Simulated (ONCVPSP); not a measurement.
**What one change does to a pseudopotential (Md (Z = 101), ONCV)**

ONCVPSP 4.0.1 input, shortened (lines: element, Z, core and valence counts, functional; n l f; lmax; l rc ep ncon nbas qcut; lloc lpopt rc5 dvloc0; l nproj debl; icmod fcfact rcfact), PBE, scalar-relativistic:

```
  Md 101.00   14    4        4      upf
    1    0    2.00
    2    0    2.00
    2    1    6.00
    3    0    2.00
    3    1    6.00
    3    2   10.00
    4    0    2.00
    4    1    6.00
    4    2   10.00
    4    3   14.00
    5    0    2.00
    5    1    6.00
    5    2   10.00
    5    3   12.00
    6    0    2.00
    6    1    6.00
    6    2    1.00
    7    0    1.00
    2
    0    2.25    0.00    4    7    6.40
    1    1.55    0.00    4    8    6.30
    2    3.05    0.00    3    8    6.20
    4    5    1.20    0.00
    0    3    3.60
    1    2    2.50
    2    1    3.40
    0    0.00    0.00
```

All-electron outer shells of the reference configuration (PBE, scalar-relativistic, ld1.x):

```csv
shell,level (eV),outermost node (bohr),outermost maximum (bohr)
6s,-73.25,0.65,1.12
6p,-35.48,0.75,1.36
5f,-17.15,0.36,0.80
7s,-10.64,1.45,2.89
6d,-7.51,0.89,2.06
```

Change: local potential polynomial inside 1.20 bohr (lpopt 5, dvloc0 -0.5 Ha).

Cutoffs: the cutoffs (Ha) at which the residual kinetic energy of the hardest occupied pseudo-wave falls to 1 and 0.1 mHa per electron; they do not see the model core or the augmentation charge, which bear on the density cutoff. Errors are all-electron minus pseudo energies relative to the spin-unpolarised reference configuration.

Q: How do hardness, ghosts and transferability respond?

A: The potential gets neither clearly harder nor softer (19 Ha and 67 Ha → 19 Ha and 67 Ha); a bound ghost appears in s, which as a rule spoils a file; the lowest positive-energy flag moves from s at 7.3 eV to p at 90.7 eV; the number of tests with a reliable result goes from 4 to 3; the errors of the 3 common tests hardly move. In the separable form a ghost depends on how the local part lies against the semilocal potential of the channel, so the choice of the local part can create or remove one.

```csv
quantity,base,changed
"cutoff, loose",19 Ha,19 Ha
"cutoff, tight",67 Ha,67 Ha
bound ghosts,none,s
GHOST(+) flags under 300 eV,"s at 7.3 eV, p at 102.1 eV",p at 90.7 eV
tests with a reliable result,4 of 4,3 of 4
"error for 6s2 6p6 6d1 7s2, meV [ΔE -7.73 eV]",+19,+19
"error for 6s2 6p6 6d1 7s0, meV [ΔE 13.79 eV]",+20,+20
"error for 6s2 6p6 6d0 7s0, meV [ΔE 32.77 eV]",-1.3,-1.4
s: phases at 2.28 bohr within 0.05 rad from the reference energy up to (Ha; the scan ends near 5),to the end of the scan,to the end of the scan
p: phases at 1.57 bohr within 0.05 rad from the reference energy up to (Ha; the scan ends near 5),3.5,3.3
d: phases at 3.10 bohr within 0.05 rad from the reference energy up to (Ha; the scan ends near 5),0.5,0.5
```

 A true bound ghost makes a file unfit for plane-wave use even where its test errors are small: the radial tests pick states by their node count and pass the ghost by.

Time and hardware: of two timed runs behind this, the shorter took 6.8 s of wall time and the longer 7.6 s, on one thread (processor not recorded).
